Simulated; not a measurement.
Problem. All-electron atom: Np VI in [Rn] 5f2. Method: scalar-relativistic Kohn-Sham, r2SCAN, spin-unpolarised, spherical densities, finite nucleus; meta-GGA in the generalised Kohn-Sham scheme; Fermi nuclear charge, rms radius 5.7436 fm; computed with a radial shooting solver on a logarithmic mesh with Libxc functionals. Some entries of the table are withheld. Estimate them.

| orbital | occ. | eigenvalue (eV) | r(max) (bohr) |
|---|---|---|---|
| 1s | 2 | -119215.4 | (1) |
| 2s | 2 | -22468.76 | 0.04750 |
| 2p | 6 | -18615.50 | 0.04070 |
| 3s | 2 | -5753.163 | 0.1345 |
| 3p | 6 | (2) | (3) |
| 3d | 10 | -3764.098 | 0.1126 |
| 4s | 2 | (4) | 0.2993 |
| 4p | 6 | (5) | 0.3202 |
| 4d | 10 | -826.9516 | 0.3233 |
| 4f | 14 | -458.1120 | 0.2810 |
| 5s | 2 | -387.5129 | 0.6214 |
| 5p | 6 | -278.3280 | (6) |
| 5d | 10 | -162.7637 | 0.7755 |
| 6s | 2 | -102.9354 | 1.301 |
| 6p | 6 | -73.9529 | 1.520 |
| 5f | 2 | -56.7115 | 0.9829 |

Solution. 
(1) 1s r(max) (bohr): 0.007970
(2) 3p eigenvalue (eV): -4682.458
(3) 3p r(max) (bohr): 0.1375
(4) 4s eigenvalue (eV): -1528.357
(5) 4p eigenvalue (eV): -1177.437
(6) 5p r(max) (bohr): 0.6892

Run time: the calculation behind this needed 0.13 s of wall time on one thread (processor not recorded).
